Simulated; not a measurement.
Values are calculated unless marked as measured or tabulated.
The mean radii <r> (bohr) of the occupied orbitals of an atom or ion are listed with their occupations. Level of theory: scalar-relativistic Kohn-Sham, PBEsol, spin-unpolarised, spherical densities, finite nucleus; Fermi nuclear charge, rms radius of each element as measured or else 0.836 A^(1/3) + 0.57 fm (a radial shooting solver on a logarithmic mesh with Libxc functionals).

| orbital | occ. | <r> |
|---|---|---|
| 1s | 2 | 0.01481 |
| 2s | 2 | 0.06224 |
| 2p | 6 | 0.05719 |
| 3s | 2 | 0.1605 |
| 3p | 6 | 0.1635 |
| 3d | 10 | 0.1484 |
| 4s | 2 | 0.3503 |
| 4p | 6 | 0.3752 |
| 4d | 10 | 0.3914 |
| 4f | 14 | 0.3970 |
| 5s | 2 | 0.7491 |
| 5p | 6 | 0.8456 |
| 5d | 10 | 1.022 |
| 6s | 2 | 1.652 |
| 6p | 2 | 1.948 |

Name the element and its charge.

Answer. Z = 87, francium, charge +5: Fr5+ in [Hg] 6p2. The 1s radius gives Z: for a bare nucleus <r> = (2 gamma + 1)/(2Z) with gamma = sqrt(1 - (Z/c)^2), 0.01463 bohr for Z = 87, and screening makes it slightly larger (0.01481 here). The occupations add up to 82, and the charge is Z minus that.

Timing: the calculation behind this took 0.2 s on one thread (processor not recorded).
